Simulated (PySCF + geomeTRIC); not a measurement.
Calculation: BP86-D3(BJ)/def2-SVP in PySCF + geomeTRIC. fastk is a local helper that only speeds up exchange builds. No frequencies were computed at this level.

```python
import json, numpy as np
from pyscf import gto, dft
from fastk import lowrank_exchange
atoms = """
Zn     0.581991    -0.274430    -0.834778
N      0.959121     1.477722    -0.167012
C      0.557600     2.622218    -0.952729
C      2.234804     1.724173     0.465459
H      0.420573     3.480909    -0.284437
H      1.301090     2.908632    -1.712467
H     -0.392903     2.418744    -1.445837
H      3.030867     1.980951    -0.250246
H      2.130018     2.567024     1.159150
H      2.540850     0.848059     1.036836
N     -0.646272    -1.626516    -0.267505
C     -0.134400    -2.864507     0.274457
C     -1.813129    -1.878128    -1.081970
H     -0.894061    -3.304933     0.931486
H      0.106808    -3.609294    -0.499507
H      0.758165    -2.668421     0.868177
H     -1.626218    -2.593254    -1.897860
H     -2.603810    -2.298714    -0.449098
H     -2.177850    -0.942918    -1.506757
"""
def scf(charge, spin, dm0=None):
    mol = gto.M(atom=atoms, basis='def2-svp', ecp={}, charge=charge, spin=spin, verbose=3, max_memory=3360)
    mf = dft.KS(mol, xc='bp86').density_fit(auxbasis="def2-universal-jkfit")
    mf.disp = 'd3bj'
    mf.grids.level = 3
    mf.conv_tol = 1e-8
    mf.max_cycle = 120
    mf.level_shift = 0.25
    mf.kernel(dm0)
    if not mf.converged:
        mf = mf.newton().run(mf.mo_coeff, mf.mo_occ).undo_soscf()
    return mf
mf = scf(0, 0)
from pyscf.geomopt.geometric_solver import kernel as optimize
path = []
done, mol = optimize(mf, maxsteps=120, assert_convergence=False, callback=lambda env: path.append((env["energy"], bool(env["g_scanner"].converged))))
res = dict(converged=bool(done and path[-1][1]), energy=path[-1][0], path=[e for e, c in path], xyz=mol.atom_coords(unit="Angstrom").tolist(), nao=mol.nao)
json.dump(res, open("result.json", "w"))
```

Output:

```
converged SCF energy = -2048.32111635909
Geometry optimization cycle 1
converged SCF energy = -2048.32111635671
cycle 1: E = -2048.32111636  dE = -2048.32  norm(grad) = 0.067909
Geometry optimization cycle 2
converged SCF energy = -2048.33106628631
cycle 2: E = -2048.33106629  dE = -0.00994993  norm(grad) = 0.027399
Geometry optimization cycle 3
converged SCF energy = -2048.33580830495
cycle 3: E = -2048.3358083  dE = -0.00474202  norm(grad) = 0.0227603
Geometry optimization cycle 4
converged SCF energy = -2048.33858296967
cycle 4: E = -2048.33858297  dE = -0.00277466  norm(grad) = 0.0177112
Geometry optimization cycle 5
converged SCF energy = -2048.3391342091
cycle 5: E = -2048.33913421  dE = -0.000551239  norm(grad) = 0.00625192
Geometry optimization cycle 6
converged SCF energy = -2048.33921059288
cycle 6: E = -2048.33921059  dE = -7.63838e-05  norm(grad) = 0.00148929
Geometry optimization cycle 7
converged SCF energy = -2048.33926418857
cycle 7: E = -2048.33926419  dE = -5.35957e-05  norm(grad) = 0.00275587
Geometry optimization cycle 8
converged SCF energy = -2048.3397220623
cycle 8: E = -2048.33972206  dE = -0.000457874  norm(grad) = 0.0169176
Geometry optimization cycle 9
converged SCF energy = -2048.34029346278
cycle 9: E = -2048.34029346  dE = -0.0005714  norm(grad) = 0.00434443
Geometry optimization cycle 10
converged SCF energy = -2048.34091095634
cycle 10: E = -2048.34091096  dE = -0.000617494  norm(grad) = 0.0104236
Geometry optimization cycle 11
converged SCF energy = -2048.34142395931
cycle 11: E = -2048.34142396  dE = -0.000513003  norm(grad) = 0.0164589
Geometry optimization cycle 12
converged SCF energy = -2048.34170541778
cycle 12: E = -2048.34170542  dE = -0.000281458  norm(grad) = 0.0101771
Geometry optimization cycle 13
converged SCF energy = -2048.34184913383
cycle 13: E = -2048.34184913  dE = -0.000143716  norm(grad) = 0.00272884
Geometry optimization cycle 14
converged SCF energy = -2048.3418727927
cycle 14: E = -2048.34187279  dE = -2.36589e-05  norm(grad) = 0.00250363
Geometry optimization cycle 15
converged SCF energy = -2048.34194770188
cycle 15: E = -2048.3419477  dE = -7.49092e-05  norm(grad) = 0.00339953
Geometry optimization cycle 16
converged SCF energy = -2048.34197905817
cycle 16: E = -2048.34197906  dE = -3.13563e-05  norm(grad) = 0.00289
Geometry optimization cycle 17
converged SCF energy = -2048.3420099298
cycle 17: E = -2048.34200993  dE = -3.08716e-05  norm(grad) = 0.00127159
Geometry optimization cycle 18
converged SCF energy = -2048.34202421113
cycle 18: E = -2048.34202421  dE = -1.42813e-05  norm(grad) = 0.00106783
Geometry optimization cycle 19
converged SCF energy = -2048.34203396808
cycle 19: E = -2048.34203397  dE = -9.75695e-06  norm(grad) = 0.00128101
Geometry optimization cycle 20
converged SCF energy = -2048.34203945262
cycle 20: E = -2048.34203945  dE = -5.48454e-06  norm(grad) = 0.000906091
Geometry optimization cycle 21
converged SCF energy = -2048.34204163127
cycle 21: E = -2048.34204163  dE = -2.17866e-06  norm(grad) = 0.000410032
Geometry optimization cycle 22
converged SCF energy = -2048.3420422807
cycle 22: E = -2048.34204228  dE = -6.49428e-07  norm(grad) = 0.00025867
Geometry optimization cycle 23
converged SCF energy = -2048.34204233772
cycle 23: E = -2048.34204234  dE = -5.7013e-08  norm(grad) = 0.000225835
Geometry optimization cycle 24
converged SCF energy = -2048.34204219485
cycle 24: E = -2048.34204219  dE = 1.42864e-07  norm(grad) = 0.000160008
<class 'geometric.internal.Distance'> : 18
<class 'geometric.internal.Angle'> : 31
<class 'geometric.internal.Dihedral'> : 28
<class 'geometric.internal.TranslationX'> : 1
<class 'geometric.internal.TranslationY'> : 1
<class 'geometric.internal.TranslationZ'> : 1
<class 'geometric.internal.RotationA'> : 1
<class 'geometric.internal.RotationB'> : 1
<class 'geometric.internal.RotationC'> : 1
Step    0 : Gradient = 1.558e-02/2.636e-02 (rms/max) Energy = -2048.3211163567
Step    1 : Displace = 7.640e-02/1.616e-01 (rms/max) Trust = 1.000e-01 (=) Grad = 6.286e-03/1.928e-02 (rms/max) E (change) = -2048.3310662863 (-9.950e-03) Quality = 1.282
Step    2 : Displace = 9.968e-02/2.437e-01 (rms/max) Trust = 1.414e-01 (+) Grad = 5.222e-03/1.049e-02 (rms/max) E (change) = -2048.3358083050 (-4.742e-03) Quality = 1.435
Step    3 : Displace = 1.162e-01/2.800e-01 (rms/max) Trust = 2.000e-01 (+) Grad = 4.063e-03/5.814e-03 (rms/max) E (change) = -2048.3385829697 (-2.775e-03) Quality = 1.209
Step    4 : Displace = 3.507e-02/7.437e-02 (rms/max) Trust = 2.828e-01 (+) Grad = 1.434e-03/2.227e-03 (rms/max) E (change) = -2048.3391342091 (-5.512e-04) Quality = 1.221
Step    5 : Displace = 2.448e-02/3.486e-02 (rms/max) Trust = 3.000e-01 (+) Grad = 3.417e-04/8.642e-04 (rms/max) E (change) = -2048.3392105929 (-7.638e-05) Quality = 1.258
Step    6 : Displace = 4.035e-02/6.037e-02 (rms/max) Trust = 3.000e-01 (=) Grad = 6.322e-04/8.452e-04 (rms/max) E (change) = -2048.3392641886 (-5.360e-05) Quality = 1.885
Step    7 : Displace = 3.040e-01/4.570e-01 (rms/max) Trust = 3.000e-01 (=) Grad = 3.881e-03/6.384e-03 (rms/max) E (change) = -2048.3397220623 (-4.579e-04) Quality = 1.491
Step    8 : Displace = 8.310e-02/1.226e-01 (rms/max) Trust = 3.000e-01 (=) Grad = 9.967e-04/1.983e-03 (rms/max) E (change) = -2048.3402934628 (-5.714e-04) Quality = 1.402
Step    9 : Displace = 2.100e-01/3.081e-01 (rms/max) Trust = 3.000e-01 (=) Grad = 2.391e-03/3.730e-03 (rms/max) E (change) = -2048.3409109563 (-6.175e-04) Quality = 1.491
Step   10 : Displace = 3.001e-01/4.392e-01 (rms/max) Trust = 3.000e-01 (=) Grad = 3.776e-03/6.526e-03 (rms/max) E (change) = -2048.3414239593 (-5.130e-04) Quality = 1.149
Step   11 : Displace = 1.092e-01/1.585e-01 (rms/max) Trust = 3.000e-01 (=) Grad = 2.335e-03/4.148e-03 (rms/max) E (change) = -2048.3417054178 (-2.815e-04) Quality = 1.512
Step   12 : Displace = 1.605e-02/2.242e-02 (rms/max) Trust = 3.000e-01 (=) Grad = 6.260e-04/1.434e-03 (rms/max) E (change) = -2048.3418491338 (-1.437e-04) Quality = 1.050
Step   13 : Displace = 1.006e-02/1.538e-02 (rms/max) Trust = 3.000e-01 (=) Grad = 5.744e-04/1.068e-03 (rms/max) E (change) = -2048.3418727927 (-2.366e-05) Quality = 1.777
Step   14 : Displace = 2.158e-02/3.712e-02 (rms/max) Trust = 3.000e-01 (=) Grad = 7.799e-04/1.686e-03 (rms/max) E (change) = -2048.3419477019 (-7.491e-05) Quality = 1.274
Step   15 : Displace = 1.194e-02/2.051e-02 (rms/max) Trust = 3.000e-01 (=) Grad = 6.630e-04/1.654e-03 (rms/max) E (change) = -2048.3419790582 (-3.136e-05) Quality = 1.478
Step   16 : Displace = 1.894e-02/2.787e-02 (rms/max) Trust = 3.000e-01 (=) Grad = 2.917e-04/8.304e-04 (rms/max) E (change) = -2048.3420099298 (-3.087e-05) Quality = 1.225
Step   17 : Displace = 1.505e-02/2.049e-02 (rms/max) Trust = 3.000e-01 (=) Grad = 2.450e-04/4.317e-04 (rms/max) E (change) = -2048.3420242111 (-1.428e-05) Quality = 1.224
Step   18 : Displace = 1.604e-02/2.542e-02 (rms/max) Trust = 3.000e-01 (=) Grad = 2.939e-04/6.426e-04 (rms/max) E (change) = -2048.3420339681 (-9.757e-06) Quality = 1.136
Step   19 : Displace = 1.350e-02/2.375e-02 (rms/max) Trust = 3.000e-01 (=) Grad = 2.079e-04/5.227e-04 (rms/max) E (change) = -2048.3420394526 (-5.485e-06) Quality = 1.059
Step   20 : Displace = 7.349e-03/1.395e-02 (rms/max) Trust = 3.000e-01 (=) Grad = 9.407e-05/2.864e-04 (rms/max) E (change) = -2048.3420416313 (-2.179e-06) Quality = 1.043
Step   21 : Displace = 2.709e-03/4.655e-03 (rms/max) Trust = 3.000e-01 (=) Grad = 5.934e-05/1.500e-04 (rms/max) E (change) = -2048.3420422807 (-6.494e-07) Quality = 0.938
Step   22 : Displace = 1.856e-03/3.337e-03 (rms/max) Trust = 3.000e-01 (=) Grad = 5.181e-05/1.151e-04 (rms/max) E (change) = -2048.3420423377 (-5.701e-08) Quality = 0.158
Step   23 : Displace = 8.907e-04/1.659e-03 (rms/max) Trust = 9.281e-04 (-) Grad = 3.671e-05/1.064e-04 (rms/max) E (change) = -2048.3420421949 (+1.429e-07) Quality = -0.592
Converged! =D
```

Cost: around 18 core-minutes (rough).
